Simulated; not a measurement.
A set of 12 reactions (group exchange), with CCSD(T)/CBS values in kJ/mol:

```tsv
reaction	ΔE
`OBN[SiH3]` + `[F][AlH2]` → `O[BH][AlH][F]` + `N[SiH3]`	157.8
`C=C(C)[C](=N)[AlH2]` + `[SiH3][SiH3]` → `C=C(C)[SiH2][SiH3]` + `N=[CH][AlH2]`	-4.8
`C=C(F)[SiH2]Cl` + `F[SiH]([SiH3])Cl` → `F[SiH]([SiH3])[SiH2]Cl` + `C=C(F)Cl`	168.9
`COBBr` + `COC(C)(F)Cl` → `COB(Br)OC` + `CC(F)Cl`	-164.0
`CN[CH2][GeH3]` + `[SiH3][NH][GeH3]` → `C[SiH2][NH][GeH3]` + `N[CH2][GeH3]`	-71.9
`C=N[CH](F)[GeH3]` + `CO[SiH](C)F` → `CO[Si](C)(F)[GeH3]` + `C=NCF`	-49.8
`NBOCF` + SiH₄ → `FCOB[SiH3]` + NH₃	146.6
`[CH3][AlH]/[CH]=C/I` + GeH₄ → `[CH3][AlH][GeH3]` + `C=CI`	-6.2
`CC[N]([GeH3])[SiH2]Cl` + `C[SiH2]C` → `C[SiH](C)[SiH2]Cl` + `CC[NH][GeH3]`	79.8
`CO[SiH2]CF` + `N[SiH2]CF` → `CO[SiH2][SiH2]N` + `FCCF`	-0.2
`FB[SiH2]S` + `[CH3][AlH2]` → `[CH3][AlH][SiH2]S` + `BF`	-35.1
`N#CCCl` + `CCO` → `OCCCCl` + `C#N`	-1.9
```

Isolated molecules relaxed with PBE0-D4/def2-TZVP; ΔE leaves out vibrations. CCSD(T)/CBS adds triple-zeta CCSD(T) − MP2 to the extrapolated MP2 energy (def2 sets, frozen cores). This one scheme is used for every species. DFT in def2-TZVPP. B3LYP here is the variant with VWN-RPA as its local correlation; programs differ in this. def2 core potentials past Kr. For Br, Ge, I outer-core shells are correlated without core-valence functions, which leaves a few kJ/mol of doubt a bond. Scalar relativity is left out up to krypton. One conformer a species, not always the lowest.

Question: Give the mean, mean absolute and largest difference (level minus CCSD(T)/CBS, kJ/mol) for: B3LYP-D4, ωB97X-V, ωB97M-V, B2PLYP, PBE, r2SCAN, PBE0, MP2/def2-TZVPP, SCS-MP2/def2-TZVPP, CCSD/def2-TZVPP, CCSD(T)/def2-TZVPP, HF/def2-QZVPP, MP2/def2-QZVPP, SCS-MP2/def2-QZVPP. (An estimate is asked.)

Answer: The calculation gave: 
```tsv
level	mean	mean absolute	largest
B3LYP-D4	1.0	3.7	10.4
ωB97X-V	0.6	3.6	-7.4
ωB97M-V	2.9	3.1	7.3
B2PLYP	2.7	3.3	10.4
PBE	-4.4	10.3	-26.1
r2SCAN	0.5	5.4	11.3
PBE0	-3.5	7.5	-20.0
MP2/def2-TZVPP	4.3	4.7	9.7
SCS-MP2/def2-TZVPP	4.4	4.6	9.3
CCSD/def2-TZVPP	0.8	1.6	4.7
CCSD(T)/def2-TZVPP	0.9	1.9	-3.1
HF/def2-QZVPP	5.3	8.1	21.5
MP2/def2-QZVPP	3.9	4.8	9.3
SCS-MP2/def2-QZVPP	4.1	4.7	8.2
```

The largest T1 diagnostic in the set is 0.014, for `O[BH][AlH][F]` (customary mark 0.02).

CCSD(T)/CBS is a level of theory with its own doubt, and the functionals carry their triple-zeta basis error, so these figures describe this set and don't rank the functionals.

Wall times of runs on species here (3 to 16 atoms): PBE0-D4/def2-TZVPP single point (48 runs), 0.3 to 17 s each on 2 to 4 threads, plus one NVIDIA H100 GPU for 4 of the runs; wB97X-V/def2-TZVPP single point (48 runs), 0.85 to 18 s each on 2 to 4 threads, plus one NVIDIA H100 GPU for 4 of the runs; MP2/def2-QZVPP single point (40 runs), 3.2 to 79 s each on 2 to 4 threads, plus one NVIDIA H100 GPU for 5 of the runs; PBE0-D4/def2-TZVP vibrational analysis (36 runs), 2.1 s to 8.4 min each on 2 to 4 threads, plus one NVIDIA H100 GPU for 4 of the runs. They ran on various AMD EPYC, Arm Neoverse and Intel Xeon processors (where recorded). Some hosts and some GPUs were shared with other jobs. The program was a development build.
